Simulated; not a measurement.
Hf+, configuration [Xe] 4f14 6s2 5d(up 0.75, down 0.25) (fractional occupations, a model configuration). Calculated with a radial shooting solver on a logarithmic mesh with Libxc functionals: scalar-relativistic Kohn-Sham, PBE, spin-polarised, spherical densities, point nucleus.

X-ray form factor f0, the Fourier transform of the density (f0(0) = 71):

sin(theta)/lambda (1/angstrom),f0 (electrons)
0.05,69.995
0.1,67.433
0.15,64.166
0.2,60.739
0.25,57.331
0.3,53.987
0.4,47.676
0.5,42.136
0.6,37.423
0.8,29.962
1,24.480
1.25,19.844
1.5,16.959
2,13.420

Cost: the run behind this took 0.29 s on one thread (processor not recorded).
